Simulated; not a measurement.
Name a neutral molecule of C, Ge, N, O and H with LUMO energy (PBE/def2-TZVPP) between -0.30 and 0.00 eV and HOMO energy (ωB97M-V/def2-TZVPP) between -8.50 and -8.20 eV (PBE0-D4/def2-TZVP geometry).

`CC[N](C)[Ge]([CH3])([O]C)[O]C` (-0.07 eV, -8.47 eV); `C[N](C)[GeH]([OH])[N](C)C` (-0.16 eV, -8.49 eV). Other molecules can fit too; these were computed, each in one conformer that needn't be the lowest.

Wall-clock times of runs on species here: PBE0-D4/def2-TZVP relaxation (2 runs), 13 to 39 s each. They ran on one NVIDIA H100 GPU, with 4 to 6 threads (processor not recorded). Some shared GPUs; development build.
